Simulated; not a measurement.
## Cost against result

Saddle point of CH$_{7}$AlN$_{2}$O, closed shell (CH₇AlN₂O ([CH3][NH][Al]([NH2])[OH]) → AlNH₂O ([NH][Al][OH]) + CH₅N ([CH3][NH2]) (still joined by a long Al–N bond); bonds formed: N2–H5; bonds broken: N4–H5; bonds weakened to dative contacts: Al1–N2), PBE0-D4/def2-TZVP structure:

| atom | x (Å) | y (Å) | z (Å) |
| --- | --- | --- | --- |
| Al1 | -0.8465 | 1.0447 | 0.2559 |
| N2 | 0.6827 | -0.0071 | -0.3074 |
| C3 | 0.8847 | -1.3947 | 0.0941 |
| N4 | -1.3718 | 0.8313 | -1.3459 |
| H5 | -0.0761 | 0.1495 | -1.2303 |
| O6 | -1.0506 | 1.6335 | 1.8285 |
| H7 | 1.5662 | 0.4606 | -0.4656 |
| H8 | 1.3020 | -1.4766 | 1.1020 |
| H9 | 1.5486 | -1.9207 | -0.5969 |
| H10 | -0.0790 | -1.9086 | 0.0827 |
| H11 | -2.1314 | 1.0604 | -1.9616 |
| H12 | -0.4289 | 1.5275 | 2.5445 |

Barriers are electronic and count from the start structure reached by relaxing down the imaginary mode.

Program: an electronic-structure code. Basis: as named in each row. Cores are frozen in the correlated methods. B3LYP uses VWN-RPA correlation. Extrapolation: Hartree–Fock as exp(−7.88 √X), correlation as X^−2.97.

Times are rough, for one single point on 8 threads of a shared host (Intel Xeon 6975P-C).

The estimate by CCSD(T) at an estimated basis limit (MP2 extrapolated from triple and quadruple zeta, plus CCSD(T) − MP2 in triple zeta) is 2.515 eV.

| method | basis | time (s) | barrier (eV) | method less estimate |
| --- | --- | --- | --- | --- |
| HF | STO-3G | under 1 | 4.463 | 1.948 |
| PBE-D4 | STO-3G | under 1 | 2.540 | 0.025 |
| SPW92 | def2-SVP | under 1 | 1.890 | -0.625 |
| B3LYP-D4 | 6-31G | under 1 | 2.395 | -0.120 |
| PBE-D4 | def2-SVP | under 1 | 2.076 | -0.440 |
| PBE0-D4 | def2-SVP | under 1 | 2.340 | -0.175 |
| SPW92 | def2-TZVPP | under 1 | 2.002 | -0.513 |
| PBE-D4 | def2-TZVPP | under 1 | 2.180 | -0.335 |
| BLYP-D4 | def2-TZVPP | under 1 | 2.305 | -0.211 |
| B3LYP-D4 | def2-TZVPP | under 1 | 2.483 | -0.032 |
| BHLYP-D4 | def2-TZVPP | under 1 | 2.742 | 0.226 |
| PBE0-D4 | def2-TZVPP | under 1 | 2.411 | -0.105 |
| wB97M-V | def2-SVP | 1 | 2.448 | -0.067 |
| r2SCAN-D4 | def2-TZVPP | 1 | 2.379 | -0.136 |
| CAM-B3LYP-D4 | def2-TZVPP | 1 | 2.561 | 0.046 |
| r2SCAN0-D4 | def2-TZVPP | 1 | 2.529 | 0.013 |
| CCSD(T) | def2-SVP | 1 | 2.490 | -0.025 |
| B2PLYP | def2-TZVPP | 2 | 2.484 | -0.031 |
| PBE-QIDH | def2-TZVPP | 2 | 2.513 | -0.002 |
| B97M-V | def2-TZVPP | 2 | 2.550 | 0.034 |
| wB97X-V | def2-TZVPP | 2 | 2.575 | 0.059 |
| wB97M-V | def2-TZVPP | 2 | 2.525 | 0.010 |
| RPA on PBE | def2-TZVPP | 2 | 2.468 | -0.048 |
| MP2 | def2-QZVPP | 7 | 2.442 | -0.074 |
| CCSD(T) | def2-TZVPP | 21 | 2.510 | -0.005 |

All methods are single points on the PBE0-D4 structures.

No T1 diagnostic of these runs exceeds 0.017.

Labels in which every atom is bracketed show which atoms are joined, not bond orders.
